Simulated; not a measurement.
Results of a calculation; reference values are marked as such.
Coulomb parameter of the 5f shell of the mendelevium ion Md2+ in the model configuration [Rn] 5f12 7p1, as a second difference U = [E(n + 0.25) + E(n - 0.25) - 2 E(n)] / (0.25)^2 with all orbitals relaxed. "Bare": the charge of the atom changes with n. "Screened": the 7p shell takes up the change at fixed total charge, which measures U(5f,5f) + U(7p,7p) - 2 U(5f,7p). Code: a radial shooting solver on a logarithmic mesh with Libxc functionals. Model: scalar-relativistic Kohn-Sham, PBEsol, spin-unpolarised, spherical densities, point nucleus.

| case | configuration | E - E(n) (eV) |
|---|---|---|
| start | [Rn] 5f12 7p1 | 0.000 |
| bare +0.25 | [Rn] 5f12.25 7p1 | -6.668 |
| bare -0.25 | [Rn] 5f11.75 7p1 | 7.619 |
| screened +0.25 | [Rn] 5f12.25 7p0.75 | -3.854 |
| screened -0.25 | [Rn] 5f11.75 7p1.25 | 4.248 |

U(bare) = 15.230 eV, U(screened by 7p) = 6.309 eV, against the Slater integral F0(5f,5f) = 23.958 eV with frozen orbitals.

Time and hardware: 5 timed runs behind this needed 0.17 s of wall time each, on one thread (processor not recorded).
